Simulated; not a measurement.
Results of a calculation; reference values are marked as such.
Neutral flerovium, configuration [Rn] 5f14 6d10 7s2 7p2 (a chosen configuration; the ground configuration is not known). Level of theory: scalar-relativistic Kohn-Sham, LDA (Slater exchange, Perdew-Wang correlation), spin-unpolarised, spherical densities, point nucleus (a radial shooting solver on a logarithmic mesh with Libxc functionals).

Local quantities along the radius. ELF = 1/(1 + alpha^2) is the electron localisation function; alpha = (tau - tau_W)/tau_unif compares the Pauli kinetic energy density with that of the uniform gas. tau is taken from the large components.

| r (bohr) | ELF | alpha |
|---|---|---|
| 0.0005166 | 1.000 | 0.009477 |
| 0.0006111 | 1.000 | 0.01082 |
| 0.0007172 | 1.000 | 0.01236 |
| 0.0008416 | 1.000 | 0.01424 |
| 0.0009876 | 1.000 | 0.01655 |
| 0.001168 | 1.000 | 0.01961 |
| 0.001371 | 0.999 | 0.02336 |
| 0.001609 | 0.999 | 0.02822 |
| 0.001888 | 0.999 | 0.03469 |
| 0.002233 | 0.998 | 0.04398 |
| 0.002621 | 0.997 | 0.05640 |
| 0.003076 | 0.995 | 0.07418 |
| 0.003638 | 0.990 | 0.1019 |
| 0.00427 | 0.980 | 0.1423 |
| 0.005011 | 0.960 | 0.2050 |
| 0.00588 | 0.916 | 0.3038 |
| 0.006956 | 0.820 | 0.4684 |
| 0.008162 | 0.668 | 0.7049 |
| 0.009579 | 0.493 | 1.013 |
| 0.01124 | 0.369 | 1.308 |
| 0.0133 | 0.331 | 1.423 |
| 0.0156 | 0.384 | 1.266 |
| 0.01831 | 0.509 | 0.9821 |
| 0.02149 | 0.647 | 0.7380 |
| 0.02542 | 0.739 | 0.5940 |
| 0.02983 | 0.756 | 0.5678 |
| 0.03501 | 0.695 | 0.6618 |
| 0.04141 | 0.539 | 0.9256 |
| 0.0486 | 0.384 | 1.266 |
| 0.05703 | 0.355 | 1.347 |
| 0.06692 | 0.474 | 1.053 |
| 0.07917 | 0.639 | 0.7516 |
| 0.0929 | 0.693 | 0.6649 |
| 0.109 | 0.607 | 0.8053 |
| 0.1279 | 0.415 | 1.188 |
| 0.1513 | 0.349 | 1.365 |
| 0.1776 | 0.508 | 0.9849 |
| 0.2084 | 0.673 | 0.6972 |
| 0.2465 | 0.681 | 0.6836 |
| 0.2893 | 0.507 | 0.9859 |
| 0.3395 | 0.306 | 1.508 |
| 0.3984 | 0.382 | 1.271 |
| 0.4713 | 0.606 | 0.8066 |
| 0.5531 | 0.642 | 0.7467 |
| 0.6491 | 0.552 | 0.9012 |
| 0.7617 | 0.452 | 1.101 |
| 0.901 | 0.448 | 1.110 |
| 1.057 | 0.518 | 0.9646 |
| 1.241 | 0.562 | 0.8825 |
| 1.456 | 0.551 | 0.9024 |
| 1.723 | 0.511 | 0.9784 |
| 2.021 | 0.465 | 1.072 |
| 2.372 | 0.408 | 1.204 |
| 2.806 | 0.332 | 1.418 |
| 3.293 | 0.264 | 1.669 |
| 3.864 | 0.224 | 1.862 |
| 4.535 | 0.200 | 1.999 |
| 5.364 | 0.159 | 2.303 |
| 6.295 | 0.095 | 3.087 |
| 7.387 | 0.039 | 4.988 |
| 8.669 | 0.010 | 9.725 |
| 10.26 | 0.002 | 24.05 |
| 12.03 | 0.000 | 70.11 |

On this mesh the ELF has minima near r = 0.013, 0.057, 0.15, 0.34, 0.90 bohr, which separate the shells, and maxima near 0.030 (0.76), 0.093 (0.69), 0.25 (0.68), 0.55 (0.64), 1.2 (0.56).

The run behind this took 0.3 s (wall time) on one thread (processor not recorded).
